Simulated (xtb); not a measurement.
The xtb input for chlorosilane, set to an excited triplet state (its ground state is a singlet):
```
$ xtb mol.xyz --gfn 0 --uhf 2 --grad --json

# file mol.xyz
5

Si    -0.12910000    -0.00570000    -0.00460000
Cl     1.87810000     0.08360000     0.06760000
H     -0.50430000    -0.99840000    -1.00530000
H     -0.63000000     1.31380000    -0.37260000
H     -0.61480000    -0.39330000     1.31500000
```

Q: Predict the partial charges in atom order from GFN0-xTB run with xtb.

A: Si1 0.51, Cl2 -0.30, H3 -0.07, H4 -0.07, H5 -0.07

Q: Predict the total energy from GFN0-xTB.

A: -7.6273 Eh
